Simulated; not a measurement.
Values are calculated unless marked as measured or tabulated.
Pd V, 42 electrons, occupied as [Kr] 4d5 5p1 (not the ground configuration).

Code: a radial shooting solver on a logarithmic mesh with Libxc functionals. Model: scalar-relativistic Kohn-Sham, LDA (Slater exchange, Perdew-Wang correlation), spin-polarised, spherical densities, finite nucleus; open shells are filled with parallel spins first (spin-orbit coupling, left out, can overturn this in heavy ions); Fermi nuclear charge, rms radius 4.5318 fm.

Energy parts (eV):
| part | energy |
|---|---|
| total | -137039.798 |
| kinetic | 142111.429 |
| electron-nucleus | -328533.919 |
| Hartree | 53108.015 |
| exchange-correlation | -3725.323 |

Orbitals (lengths in bohr, moments of r in powers of bohr; r(90%) holds 90 % of the orbital's charge):
orbital  occ.  eigenvalue (eV)  r(90%)     <r^2>   <1/r>      <r>
1s up       1        -24201.62  0.0572  0.001374   48.18  0.03189
1s down     1        -24201.55  0.0572  0.001374   48.18  0.03189
2s up       1        -3593.092   0.214   0.02261   10.93   0.1385
2s down     1        -3591.985   0.214   0.02260   10.93   0.1385
2p up       3        -3230.561   0.197   0.01779   10.58   0.1207
2p down     3        -3229.670   0.196   0.01778   10.58   0.1207
3s up       1        -702.4686   0.560    0.1652   3.822   0.3799
3s down     1        -701.6635   0.560    0.1650   3.823   0.3798
3p up       3        -583.3756   0.571    0.1670   3.644   0.3791
3p down     3        -582.5008   0.571    0.1668   3.645   0.3789
3d up       5        -393.7899   0.567    0.1527   3.420   0.3577
3d down     5        -392.6484   0.566    0.1523   3.421   0.3573
4s up       1        -151.4747    1.34    0.9710   1.488   0.9271
4s down     1        -147.0537    1.34    0.9667   1.494   0.9247
4p up       3        -116.3632    1.47     1.146   1.352    1.003
4p down     3        -111.8305    1.47     1.144   1.356    1.002
4d up       5         -64.7644    1.85     1.721   1.084    1.216
4d down     0         -60.2200    1.87     1.745   1.082    1.222
5p up       1         -37.0597    3.47     6.624  0.5379    2.434
5p down     0         -34.2956    3.59     7.063  0.5186    2.512

The highest occupied level is 5p up at -37.060 eV. The configuration is held as typed, so some empty levels lie below it. The density falls to 0.001 e/bohr^3 at r = 3.58 bohr. The spin density at the nucleus is -4.553 e/bohr^3 (1s -0.335, 2s -1.699, 3s -0.097, 4s -2.422). Spin moment in Bohr magnetons: 6. Summed over all electrons, <r^2> = 27.05 bohr^2, which gives a Langevin (diamagnetic) susceptibility term of -21.4 x 10^-6 cm^3/mol.

Timing: the run behind this took 0.27 s of wall time on one thread (processor not recorded).
